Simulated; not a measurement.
The input (input.yaml):

```yaml
crystal:
  periodic: [false, false, false]
  atoms:
    - { symbol: C, position_ang: [-0.814, -0.18, 0.4611] }
    - { symbol: S, position_ang: [0.0846, -1.506, -0.2772] }
    - { symbol: Sn, position_ang: [1.453, -0.0275, -1.6057] }
    - { symbol: F, position_ang: [2.495, 1.2101, -0.416] }
    - { symbol: H, position_ang: [-0.1852, 0.5265, 1.0048] }
    - { symbol: H, position_ang: [-1.371, 0.4561, -0.3534] }
    - { symbol: H, position_ang: [-1.6012, -0.5472, 1.1407] }
basis:
  gaussian: { orbitals: def2-SVP }
hamiltonian:
  xc: pbe
relax:
  f_tol: 0.015
  max_steps: 40
```

Run as:

```bash
$ dft run input.yaml --threads 1 --pin off --max-ram 2048MiB --backend cpu --events-out ev --progress --plain --runs-dir out
```

Hardware: 1 thread of Intel(R) Xeon(R) Platinum 8259CL CPU @ 2.50GHz (Skylake/Cascade Lake), with other jobs on the host.

Problem. Roughly how long does this run take, and how much memory?

Solution. 35 s, with a peak of 0.16 GiB, for 11 ionic steps.
